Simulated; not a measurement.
The numbers below are computed, except where a source is named.
Numerical settings for neutral roentgenium, [Rn] 5f14 6d10 7s1. Level of theory: scalar-relativistic Kohn-Sham, PBE, spin-polarised, spherical densities, point nucleus; open shells are filled with parallel spins first (spin-orbit coupling, left out, can overturn this in heavy ions) (a radial shooting solver on a logarithmic mesh with Libxc functionals). The defaults (mesh step 0.008 in ln r, mesh end at 40 bohr or more with all orbitals vanishing there, Anderson mixing 0.5 over 9 steps, residual threshold near 1e-9 with the energy settled to 1e-9 hartree or 1e-11 of itself, here a cap of 80 iterations) give E = -45924.049 hartree and 6d at -6.119 eV in 15 iterations. Run on one thread of a shared host, so times are rough (Arm Neoverse V1): 0.44 s of CPU time, 0.44 s wall, 15 iterations on 2728 mesh points. Changes against that run (0 stands for a change within the tolerance of the run):

mesh step in ln r 0.2: iterations 4; converged no; E (mhartree) diverged; CPU (s) 0.02
mesh step in ln r 0.08: iterations 2; converged no; E (mhartree) diverged; CPU (s) 0.03
mesh step in ln r 0.003: iterations 15; converged yes; E (mhartree) 0; e(6d) (meV) 0; CPU (s) 1.1
mesh end (bohr) 12: iterations 15; converged yes; E (mhartree) +0.0026; e(6d) (meV) +0.339; CPU (s) 0.42
mesh end (bohr) 20: iterations 15; converged yes; E (mhartree) 0; e(6d) (meV) 0; CPU (s) 0.43
residual threshold 1e-16: iterations 80; converged no; E (mhartree) 0; e(6d) (meV) 0; CPU (s) 0.94
residual threshold 1e-05: iterations 11; converged yes; E (mhartree) 0; e(6d) (meV) +0.0753; CPU (s) 0.36
mixing 0.01: iterations 30; converged yes; E (mhartree) 0; e(6d) (meV) 0; CPU (s) 0.86
linear mixing, mixing 0.2: iterations 80; converged no; E (mhartree) 0; e(6d) (meV) 0; CPU (s) 1.8
linear mixing, mixing 1: iterations 80; converged no; E (mhartree) +1.14e+06; e(6d) (meV) +6.13e+03; CPU (s) 6.6
mixing history 3: iterations 17; converged yes; E (mhartree) 0; e(6d) (meV) 0; CPU (s) 0.47
iteration cap 5: iterations 5; converged no; E (mhartree) +3.7; e(6d) (meV) -133; CPU (s) 0.19

No run marked as converged misses the energy by more than 1 mhartree. A mesh that ends early acts as a hard wall.
